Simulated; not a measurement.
Reactions of C₂H₅BClFO (`CCOB(F)Cl`).

Gas-phase electronic energies from the program, PBE0-D4/def2-TZVP geometries. CCSD(T)/CBS adds triple-zeta CCSD(T) − MP2 to the extrapolated MP2 energy (def2 sets, frozen cores). This one scheme is used for every species. Triplets are unrestricted, without spin–orbit coupling. Elements past krypton have def2 core potentials. For Br, Ga, In, Se outer-core shells are correlated without core-valence functions, which leaves a few kJ/mol of doubt a bond. Scalar relativity is left out up to krypton. Each species was taken in one conformer, which may not be the lowest.

```
                                                           reaction  HF/CBS(def2) (eV)
                       `CCOB(F)Cl` → `COB(F)Cl` + `[CH2]` (triplet)               3.14
`CCOB(F)Cl` + `[AlH2][CH2][SiH3]` → `FB(Cl)C[SiH3]` + `CC[O][AlH2]`              -0.12
        `CCOB(F)Cl` + `CB([SiH3])Cl` → `CCOB(Cl)Cl` + `CB(F)[SiH3]`               0.20
   `CCOB(F)Cl` + `CC(C)[NH][AlH2]` → `CC(C)NB(F)Cl` + `CC[O][AlH2]`              -0.33
            `CCOB(F)Cl` + `C[S][InH2]` → `CSB(F)Cl` + `CC[O][InH2]`               1.56
        `CCOB(F)Cl` + `[GaH2][SeH]` → `FB(Cl)[SeH]` + `CC[O][GaH2]`               1.67
                              `CCOB(F)Cl` + H₂S → `FB(S)Cl` + `CCO`               0.93
                             `CCOB(F)Cl` + HCl → `CCOB(Cl)Cl` + H–F               0.82
            `CCOB(F)Cl` + `FC[SiH2]Br` → `CCOB(F)F` + `ClC[SiH2]Br`              -1.03
                             `CCOB(F)Cl` + HCl → `FB(Cl)Cl` + `CCO`               0.74
```

Give the CCSD(T)/CBS values in the same order. (Estimate.)

Computed: 4.67, -0.12, 0.16, -0.29, 1.30, 1.42, 0.80, 0.55, -1.00, 0.69 eV.

Largest T1 diagnostic: 0.016, for `CC[O][InH2]`.

Wall times of runs on species here (2 to 15 atoms): PBE0-D4/def2-TZVP relaxation (26 runs), 0.6 s to 4.2 min each on 2 to 4 threads, plus one NVIDIA H100 GPU for 2 of the runs; PBE0-D4/def2-TZVP vibrational analysis (22 runs), 1.2 s to 7.9 min each on 2 to 4 threads. They ran on various AMD EPYC, Arm Neoverse and Intel Xeon processors (where recorded). Some hosts and some GPUs were shared, and the program was a development build.
